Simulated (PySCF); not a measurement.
HBF$_{2}$ (SMILES FBF), singlet, geometry from GFN2-xTB, with bond 3-1 at 1.4 times its length.

Input for PySCF:
```python
from pyscf import gto, scf, mcscf, mrpt
import numpy

mol = gto.M(
    atom='''
B    -0.25925993   -0.38452831    0.08683966
H    -0.90079655   -1.33604053    0.30172369
F     1.31389698   -0.05615487    0.95884799
F    -0.62030178    0.51205163   -0.79147185
''',
    basis='cc-pvdz',
    verbose=3,
)

mf = scf.RHF(mol)
mf.kernel()
mc = mcscf.CASSCF(mf, 5, 4)
mc.fix_spin_(ss=0.0)
mc.kernel()
occ = numpy.linalg.eigvalsh(mc.fcisolver.make_rdm1(mc.ci, mc.ncas, mc.nelecas))[::-1]
ss = mc.fcisolver.spin_square(mc.ci, mc.ncas, mc.nelecas)[0]
print('natural occupations', occ.round(4), ' <S^2>', round(ss, 4))
e2 = mrpt.NEVPT(mc).kernel()
print('E(NEVPT2) = %.10f' % (mc.e_tot + e2))
```

**Question.** What does this run give for the SCF-reference HOMO-LUMO gap, SCF-reference Mulliken (on the basis functions themselves) charges in atom order, SCF-reference HOMO energy?

**Answer.** 
| Item | Result |
|---|---|
| SCF-reference HOMO-LUMO gap | 17.00 eV |
| SCF-reference Mulliken (on the basis functions themselves) charges in atom order | B1 0.68, H2 -0.03, F3 -0.50, F4 -0.15 |
| SCF-reference HOMO energy | -14.93 eV |
